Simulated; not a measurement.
Er(SMe)3 (C₃H₉ErS₃). The state is a quartet with charge 0. Geometry PBE-D4/def2-SVP; atoms count from 1.

```
atom   x (Å)   y (Å)   z (Å)
 Er1  -0.276  -0.522  -1.153
  S2   1.137  -2.480  -0.331
  C3   0.682  -1.679   1.262
  H4   0.199  -0.660   1.169
  H5   1.590  -1.478   1.866
  H6  -0.010  -2.317   1.846
  S7  -2.771  -0.917  -1.411
  C8  -2.898   0.573  -0.339
  H9  -1.906   0.999  -0.014
 H10  -3.452   0.328   0.588
 H11  -3.420   1.394  -0.868
 S12   0.585   1.835  -0.603
 C13   2.352   1.307  -0.522
 H14   2.488   0.210  -0.664
 H15   2.766   1.569   0.472
 H16   2.936   1.838  -1.298
```

In the def2 sets Er takes a core potential; there is no spin–orbit coupling. With an open 4f shell the SCF may have ended on a state above the lowest.

**Question.** Estimate the Mulliken populations from the PBE0/def2-TZVP orbitals of the program.

**Answer.** 
| atom | charge (e) | spin (α − β) | d electrons |
| --- | --- | --- | --- |
| Er1 | 0.82 | 3.04 | 11.24 |
| S2 | -0.41 | -0.01 | – |
| C3 | -0.35 | 0.00 | – |
| H4 | 0.17 | 0.00 | – |
| H5 | 0.16 | 0.00 | – |
| H6 | 0.17 | 0.00 | – |
| S7 | -0.40 | -0.01 | – |
| C8 | -0.33 | 0.00 | – |
| H9 | 0.14 | 0.00 | – |
| H10 | 0.16 | 0.00 | – |
| H11 | 0.16 | 0.00 | – |
| S12 | -0.39 | -0.01 | – |
| C13 | -0.34 | 0.00 | – |
| H14 | 0.15 | 0.00 | – |
| H15 | 0.15 | 0.00 | – |
| H16 | 0.15 | 0.00 | – |
Mulliken values depend strongly on the basis.

**Question.** Where does the spin sit?

**Answer.** Summed by element: Er 3.04, S -0.03, C 0.00, H 0.00, of 3 unpaired in all. Largest on single atoms: Er1 3.04, S7 -0.01, S12 -0.01.

**Question.** And the Mayer bond orders between heavy atoms (over 0.3)?

**Answer.** Er1–S2 0.97 (2.55 Å); Er1–S7 1.05 (2.54 Å); Er1–S12 1.10 (2.57 Å); S2–C3 1.02 (1.84 Å); S7–C8 1.01 (1.84 Å); S12–C13 0.98 (1.85 Å).
